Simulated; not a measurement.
Results of a calculation; reference values are marked as such.
Question: These are the eigenvalues of the occupied orbitals of an atom or ion with whole-number occupations (hartree). Code: a radial shooting solver on a logarithmic mesh with Libxc functionals. Model: Dirac Kohn-Sham, LDA (Slater exchange, Perdew-Wang correlation), spin-unpolarised, spherical densities, finite nucleus; Fermi nuclear charge, rms radius of each element as measured or else 0.836 A^(1/3) + 0.57 fm.

orbital  eigenvalue
1s1/2     -4246.729
2s1/2     -793.2256
2p1/2     -765.9471
2p3/2     -625.4648
3s1/2     -200.1893
3p1/2     -187.5596
3p3/2     -155.1996
3d3/2     -134.7926
3d5/2     -128.2191
4s1/2     -50.92847
4p1/2     -45.20159
4p3/2     -36.75582
4d3/2     -27.52280
4d5/2     -25.96840
4f5/2     -13.82381
4f7/2     -13.41882
5s1/2     -11.28442
5p1/2      -9.04990
5p3/2      -7.03945
5d3/2      -3.74853
5d5/2      -3.45049
6s1/2      -1.70054
6p1/2      -1.05489
6p3/2      -0.72926
5f5/2      -0.09202
6d3/2      -0.07343
5f7/2      -0.06198
6d5/2      -0.05796

Which element is it, and in what charge state? The configuration may be excited. Open shells, if any, are shared by 2j + 1.

Answer: Z = 92, uranium, charge 0: U in [Rn] 5f3 6d3. The list shows which subshells hold electrons but not how many an open one holds; the 1s level, -4246.7 hartree, gives Z - s = 92.2 by -(Z - s)^2/2, which with screening and relativity narrows Z to a few neighbours, and the depths of the outer levels then fix element, charge and occupations together.

The calculation behind this took 0.22 s of wall time on one thread (processor not recorded).
